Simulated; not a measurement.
Polarisability of neutral bohrium, [Rn] 5f14 6d5 7s2, at imaginary frequency. Method: scalar-relativistic Kohn-Sham, exchange-only LDA, spin-polarised, spherical densities, finite nucleus; open shells are filled with parallel spins first (spin-orbit coupling, left out, can overturn this in heavy ions); Fermi nuclear charge, rms radius 5.97 fm (estimated from 0.836 A^(1/3) + 0.57 fm); computed with a radial shooting solver on a logarithmic mesh with Libxc functionals. Response by self-consistent Sternheimer equations with the Hartree and adiabatic exchange-only LDA kernel, the relativistic mass of each level held fixed and spin-orbit coupling left out.

| w (hartree) | alpha1(iw) (bohr^3) |
|---|---|
| 0.00266 | 56.91 |
| 0.0143 | 56.70 |
| 0.0360 | 55.59 |
| 0.0697 | 52.42 |
| 0.118 | 46.31 |
| 0.186 | 37.84 |
| 0.280 | 28.72 |
| 0.413 | 20.49 |
| 0.605 | 13.84 |
| 0.892 | 8.882 |
| 1.35 | 5.380 |
| 2.12 | 3.016 |
| 3.59 | 1.495 |
| 6.94 | 0.5831 |
| 17.5 | 0.1319 |

Static values: alpha1 = 56.91 bohr^3 (8.434 angstrom^3; uncoupled 120.7). C6 = 735.6, triple-dipole C9 = 28410 atomic units. One-pole (London) frequency 4 C6 / (3 alpha1^2) = 0.303 hartree, against 0.169 for minus the highest occupied eigenvalue. Recommended static value: 38 bohr^3 (Schwerdtfeger and Nagle, 2023 table).

Cost: the run behind this took 2.6 s on one thread (processor not recorded).
